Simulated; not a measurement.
Consider the ligand exchange at the Si–O bond: `C[Si@@H](O)O[Si@H](O)Cl` + NH₃ → `N[SiH](O)Cl` + `C[SiH](O)O`.

Program: an electronic-structure code. Geometries: PBE0-D4/def2-TZVP. ΔE: electronic, gas phase. CBS: MP2 limit from def2 TZ/QZ plus the TZ coupled-cluster correction, frozen cores. This one scheme is used for every species. Functionals use def2-TZVPP. B3LYP here is the variant with VWN-RPA as its local correlation; programs differ in this. One conformer a species, not always the lowest.

Question: Is it downhill or uphill in electronic energy at CCSD(T)/CBS, and by how much? (Best estimate.)

Answer: the program gave: Uphill: ΔE = +16.6 kcal/mol.

Question: What do these levels give: PBE-D4, ωB97X-V, r2SCAN, B3LYP, CCSD/def2-TZVPP, CCSD(T)/def2-TZVPP? (An estimate is asked.)

Answer: The calculation gave: PBE-D4 15.3, ωB97X-V 16.5, r2SCAN 16.1, B3LYP 14.6, CCSD/def2-TZVPP 16.7, CCSD(T)/def2-TZVPP 16.9 kcal/mol.

Largest T1 diagnostic among the species: 0.011.

The D4 term adds +2.7 kcal/mol with B3LYP and +1.6 kcal/mol with PBE0; it sums over pairs of atoms, weighted by their polarisabilities, and B3LYP, whose exchange is more repulsive, gets the larger term.

Wall-clock times of runs on species here: PBE0-D4/def2-TZVP vibrational analysis (3 runs), 7.5 s to 2.2 min each. They ran on 2 threads of AMD EPYC 7R13 (where recorded). Some shared hosts; development build.
